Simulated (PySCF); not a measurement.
## Continuum solvent and chemical shifts

Molfile (atoms numbered from 1):
```
C2H8N2OSi2
     RDKit          3D

 15 14  0  0  0  0  0  0  0  0999 V2000
   -2.8669    0.2168   -0.2737 C   0  0  0  0  0  0  0  0  0  0  0  0
   -1.4676    0.2583   -0.2969 O   0  0  0  0  0  0  0  0  0  0  0  0
   -0.4540   -0.5233    0.7539 Si  0  0  0  0  0  4  0  0  0  0  0  0
    1.1234   -0.0653    0.1917 N   0  0  0  0  0  0  0  0  0  0  0  0
    2.7126   -0.4902    0.7098 Si  0  0  0  0  0  4  0  0  0  0  0  0
    3.8819    0.4189   -0.4192 C   0  0  0  0  0  0  0  0  0  0  0  0
    4.6002    0.9887   -1.1290 N   0  0  0  0  0  0  0  0  0  0  0  0
   -3.2542   -0.8153   -0.3549 H   0  0  0  0  0  0  0  0  0  0  0  0
   -3.2785    0.6671    0.6479 H   0  0  0  0  0  0  0  0  0  0  0  0
   -3.2503    0.7896   -1.1311 H   0  0  0  0  0  0  0  0  0  0  0  0
   -0.6508   -2.0059    0.6976 H   0  0  0  0  0  0  0  0  0  0  0  0
   -0.6927   -0.0851    2.1650 H   0  0  0  0  0  0  0  0  0  0  0  0
    1.0737    0.5725   -0.6010 H   0  0  0  0  0  0  0  0  0  0  0  0
    3.0203   -1.9423    0.5774 H   0  0  0  0  0  0  0  0  0  0  0  0
    3.0293   -0.0595    2.1007 H   0  0  0  0  0  0  0  0  0  0  0  0
  1  2  1  0
  2  3  1  0
  3  4  1  0
  4  5  1  0
  5  6  1  0
  6  7  3  0
  1  8  1  0
  1  9  1  0
  1 10  1  0
  3 11  1  0
  3 12  1  0
  4 13  1  0
  5 14  1  0
  5 15  1  0
M  END
```

GIAO PBE0/pcSseg-1 in PySCF 2.14.0 with density-fitted response routines on one PBE0-D3(BJ)/def2-SVP conformer, non-relativistic, equivalent nuclei averaged. Solvents enter as an IEF-PCM continuum (chloroform with ε = 4.7, acetonitrile with ε = 35.7) around the gas-phase geometry. Shifts are referred to TMS computed in the same medium.

Gas phase, δ in ppm: C6 125.6, C1 52.3, Si3 -19.3, Si5 -64.2, H11/H12 5.08, H14/H15 4.87, H8/H9/H10 3.72, H13 0.15. Dipole moment 4.50 D.

(1) How does each δ change in the continuum?

(2) Which nuclei move most (in ppm), and what does the model miss?

Answers

(1) 
```tsv
atoms	environment	Δδ, chloroform	Δδ, acetonitrile
C6	nitrile carbon	+4.8	+6.5
C1	methyl carbon bonded to O	+0.8	+1.1
Si3	silicon bonded to N, O, 2 H	+0.3	+0.4
Si5	silicon bonded to C, N, 2 H	+1.3	+1.8
H11/H12	hydrogen on a silicon bonded to N, O	-0.04	-0.05
H14/H15	hydrogen on a silicon bonded to C, N	+0.06	+0.08
H8/H9/H10	hydrogen on a methyl carbon bonded to O	+0.07	+0.09
H13	hydrogen on a nitrogen bonded to 2 Si	+0.26	+0.33
```

Changes are relative to the gas phase. The dipole moment becomes 5.20 D in chloroform, 5.45 D in acetonitrile.

(2) C6 (nitrile carbon, +6.5 ppm) in acetonitrile. A continuum only polarises the solute; specific hydrogen bonds, the anisotropy of aromatic solvents and changes of geometry or conformer are outside it.

Time and hardware: 3 timed runs behind this (PBE0/pcSseg-1 NMR shielding; inputs of 15 atoms) needed 14 to 24 s of wall time each, on one thread of Intel Xeon 6975P-C (where recorded). Some hosts were shared, so the times are rough.
